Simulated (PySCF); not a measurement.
Here is a job for PySCF.
```python
from pyscf import gto, scf
from pyscf.hessian import thermo

mol = gto.Mole()
mol.atom = '''
    C     0.11535678    0.04202555   -0.04972129
    O     0.25294100    1.22800834   -0.49652803
    O    -1.19677736   -0.22944844    0.44537189
    H    -1.70011630    0.56989855    0.32706210
    C     0.98193664   -0.99852189    0.03945647
    H     0.67805391   -1.93921619    0.45359133
    H     1.98899280   -0.88018352   -0.30981533
'''
mol.basis = '6-31g'
mol.charge = -1
mol.verbose = 3
mol.nucprop = {4: {'mass': 2.0141018}}
mol.build()

mf = scf.RHF(mol)
mf.kernel()
hess = mf.Hessian().kernel()
freq = thermo.harmonic_analysis(mf.mol, hess)
print('frequencies / cm-1', freq['freq_wavenumber'].round(1))
th = thermo.thermo(mf, freq['freq_au'], 298.15, 101325)
print('ZPE / Eh', th['ZPE'][0])
```

**Question.** Estimate the harmonic frequencies (imaginary ones negative) that HF/6-31G, frequencies (PySCF) returns for this input.

**Answer.** 364, 483, 566, 677, 702, 834, 905, 1020, 1122, 1382, 1590, 1800, 2920, 3325, 3409 cm⁻¹

**Question.** Estimate the nuclear repulsion energy that HF/6-31G, frequencies returns for this input.

**Answer.** 112.3905 Eh

**Question.** Predict the HOMO-LUMO gap from HF/6-31G, frequencies.

**Answer.** 13.65 eV. The LUMO of this anion lies above zero, so it is unbound and its energy is set by the basis. 6-31G has no diffuse functions, and adding them would shrink the gap strongly.
